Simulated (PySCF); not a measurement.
H$_{4}$Cl$_{2}$Ga$_{2}$, singlet, at a GFN2-xTB geometry (such geometries of metal compounds can be far from the true shape); B3LYP/STO-3G (PySCF).

Input for PySCF:
```python
from pyscf import gto, scf, dft

mol = gto.Mole()
mol.atom = '''
    Ga    1.628237   -0.000363   -0.006191
    Ga   -1.628237    0.000363    0.006191
    Cl    0.000328    1.601139   -0.007613
    H     2.365932    0.005961    1.355744
    H     2.355551   -0.007014   -1.373697
    Cl   -0.000328   -1.601139    0.007613
    H    -2.355551    0.007014    1.373697
    H    -2.365932   -0.005961   -1.355744
'''
mol.basis = 'sto-3g'
mol.charge = 0
mol.spin = 0
mol.verbose = 4
mol.build()

mf = dft.UKS(mol)
mf.xc = 'b3lyp'
mf.kernel()
```

Task: Write the output that PySCF gives for this input, abridged.

Result: 
```
PySCF version 2.14.0

[INPUT] verbose = 4
[INPUT] num. atoms = 8
[INPUT] num. electrons = 100
[INPUT] charge = 0
[INPUT] spin (= nelec alpha-beta = 2S) = 0
[INPUT] symmetry False subgroup None
[INPUT] Mole.unit = angstrom
[INPUT] Symbol           X                Y                Z      unit          X                Y                Z       unit  Magmom
[INPUT]  1 Ga     1.628237000000  -0.000363000000  -0.006191000000 AA    3.076921995883  -0.000685970583  -0.011699294437 Bohr   0.0
[INPUT]  2 Ga    -1.628237000000   0.000363000000   0.006191000000 AA   -3.076921995883   0.000685970583   0.011699294437 Bohr   0.0
[INPUT]  3 Cl     0.000328000000   1.601139000000  -0.007613000000 AA    0.000619830169   3.025714197360  -0.014386484986 Bohr   0.0
[INPUT]  4 H      2.365932000000   0.005961000000   1.355744000000 AA    4.470963509344   0.011264657429   2.561984855022 Bohr   0.0
[INPUT]  5 H      2.355551000000  -0.007014000000  -1.373697000000 AA    4.451346262445  -0.013254539038  -2.595911108137 Bohr   0.0
[INPUT]  6 Cl    -0.000328000000  -1.601139000000   0.007613000000 AA   -0.000619830169  -3.025714197360   0.014386484986 Bohr   0.0
[INPUT]  7 H     -2.355551000000   0.007014000000   1.373697000000 AA   -4.451346262445   0.013254539038   2.595911108137 Bohr   0.0
[INPUT]  8 H     -2.365932000000  -0.005961000000  -1.355744000000 AA   -4.470963509344  -0.011264657429  -2.561984855022 Bohr   0.0

nuclear repulsion = 773.893584202541
number of shells = 30
number of NR pGTOs = 174
number of NR cGTOs = 58
basis = sto-3g
ecp = {}

******** <class 'pyscf.dft.uks.UKS'> ********
method = UKS
initial guess = minao
damping factor = 0
level_shift factor = 0
DIIS = <class 'pyscf.scf.diis.CDIIS'>
diis_start_cycle = 1
diis_space = 8
diis_damp = 0
SCF conv_tol = 1e-09
SCF conv_tol_grad = None
SCF max_cycles = 50
direct_scf = True
direct_scf_tol = 1e-13
number electrons alpha = 50  beta = 50
XC library pyscf.dft.libxc version 7.1.2
    S. Lehtola, C. Steigemann, M. J. T. Oliveira, and M. A. L. Marques,  SoftwareX 7, 1–5 (2018)
XC functionals = b3lyp
    P. J. Stephens, F. J. Devlin, C. F. Chabalowski, and M. J. Frisch,  J. Phys. Chem. 98, 11623 (1994)
radial grids:
    Treutler-Ahlrichs [JCP 102, 346 (1995); DOI:10.1063/1.469408] (M4) radial grids

becke partition: Becke, JCP 88, 2547 (1988); DOI:10.1063/1.454033
pruning grids: <function nwchem_prune>
grids dens level: 3
symmetrized grids: False
atomic radii adjust function: <function treutler_atomic_radii_adjust>
small_rho_cutoff = 0
Set gradient conv threshold to 3.16228e-05
tot grids = 118800
init E= -4712.08435326099
cycle= 1 E= -4717.05474195516  delta_E= -4.97  |g|= 0.406  |ddm|= 2.37
cycle= 2 E= -4691.03186393896  delta_E=   26  |g|= 6.75  |ddm|= 8.77
cycle= 3 E= -4715.85137479717  delta_E= -24.8  |g|= 1.71  |ddm|= 7.19
cycle= 4 E= -4716.67435454801  delta_E= -0.823  |g|= 1.06  |ddm|= 0.799
cycle= 5 E= -4717.22960469265  delta_E= -0.555  |g|= 0.328  |ddm|= 1.06
cycle= 6 E= -4717.30274031803  delta_E= -0.0731  |g|= 0.00692  |ddm|= 0.584
cycle= 7 E= -4717.30278821625  delta_E= -4.79e-05  |g|= 0.00187  |ddm|= 0.0198
cycle= 8 E= -4717.3027922083  delta_E= -3.99e-06  |g|= 0.000464  |ddm|= 0.0068
cycle= 9 E= -4717.302792686  delta_E= -4.78e-07  |g|= 9.18e-05  |ddm|= 0.00308
cycle= 10 E= -4717.30279275024  delta_E= -6.42e-08  |g|= 3.85e-05  |ddm|= 0.00152
cycle= 11 E= -4717.30279276744  delta_E= -1.72e-08  |g|= 3.88e-05  |ddm|= 0.000464
cycle= 12 E= -4717.30279276725  delta_E= 1.95e-10  |g|= 3.89e-05  |ddm|= 8.94e-06
cycle= 13 E= -4717.30279276765  delta_E= -3.96e-10  |g|= 3.89e-05  |ddm|= 1.34e-05
cycle= 14 E= -4717.30279276792  delta_E= -2.76e-10  |g|= 3.89e-05  |ddm|= 9.4e-06
cycle= 15 E= -4717.30279276929  delta_E= -1.37e-09  |g|= 3.92e-05  |ddm|= 3.64e-05
cycle= 16 E= -4717.30279275665  delta_E= 1.26e-08  |g|= 3.81e-05  |ddm|= 0.000336
cycle= 17 E= -4717.30279258669  delta_E= 1.7e-07  |g|= 1.24e-05  |ddm|= 0.0084
cycle= 18 E= -4717.30279258581  delta_E= 8.72e-10  |g|= 2.04e-05  |ddm|= 0.000237
Extra cycle  E= -4717.30279258276  delta_E= 3.05e-09  |g|= 6.57e-05  |ddm|= 0.000177
converged SCF energy = -4717.30279258276  <S^2> = 2.4050003e-07  2S+1 = 1.0000005
```
